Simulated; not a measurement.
Results of a calculation; reference values are marked as such.
The oxygen ion O3+, 5 electrons, occupied as [He] 2s2 2p1. Code: a radial shooting solver on a logarithmic mesh with Libxc functionals. Model: non-relativistic Kohn-Sham, LDA (Slater exchange, Perdew-Wang correlation), spin-polarised, spherical densities, point nucleus; open shells are filled with parallel spins first.

Normalised radial functions P(r) = r R(r), r in bohr:

```
   r/bohr * 2s up, o 2p down (the largest magnitude, 1.06, reaches the edge; | marks zero, & curves that meet)
  0.01537                             o   *
  0.01878                             o    *
  0.02293                             o     *
  0.02801                             o      *
  0.03421                             |o      *
  0.04179                             |o       *
  0.05104                             |o        *
  0.06234                             | o        *
  0.07614                             | o         *
    0.093                             |  o         *
   0.1136                             |   o        *
   0.1387                             |     o     *
   0.1695                             |       o *
    0.207                             |      *  o
   0.2528                             | *          o
   0.3088                          *  |               o
   0.3771                   *         |                  o
   0.4606            *                |                     o
   0.5626       *                     |                        o
   0.6872   *                         |                         o
   0.8394  *                          |                        o
    1.025    *                        |                     o
    1.252         *                   |                 o
    1.529               *             |            o
    1.868                     *       |        o
    2.282                         *   |    o
    2.787                           * | o
    3.404                             *o
```

2s up: eigenvalue -80.215 eV, 1 radial node at r = 0.275 bohr, <r> = 0.976 bohr, 90 % of the charge inside 1.52 bohr. 2p down (empty): eigenvalue -63.339 eV, 0 radial nodes, <r> = 0.928 bohr, 90 % of the charge inside 1.53 bohr.

Time and hardware: the run behind this needed 0.06 s of wall time on one thread (processor not recorded).
